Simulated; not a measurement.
Results at the PBE0-D4/def2-TZVP geometry: HOMO–LUMO gap (PBE0/def2-TZVPP) 6.79 eV; size of the dipole moment (B3LYP/def2-TZVPP) 1.14 D; HOMO–LUMO gap (B3LYP/def2-TZVPP) 6.34 eV.

Each molecule was computed in one conformer, which needn't be the lowest.

Problem. Which molecule gave them?
A. `[SiH3]S[SiH2]Cl`
B. `F[SiH](F)[O][GeH3]`
C. `C=C[SiH](Cl)S[SiH2]Cl`
D. `O[Si](O)(Cl)[GeH2][Cl]`

Solution. C. The others give `[SiH3]S[SiH2]Cl`: 7.59, 0.94, 7.15; `O[Si](O)(Cl)[GeH2][Cl]`: 7.37, 1.75, 6.95; `F[SiH](F)[O][GeH3]`: 9.21, 2.17, 8.72.

B3LYP here is the variant with VWN-RPA as its local correlation; programs differ in this.

Wall time of a run on species here: PBE0-D4/def2-TZVP vibrational analysis, 3.6 min. It ran on 4 threads of Arm Neoverse N1. Shared host; development build.
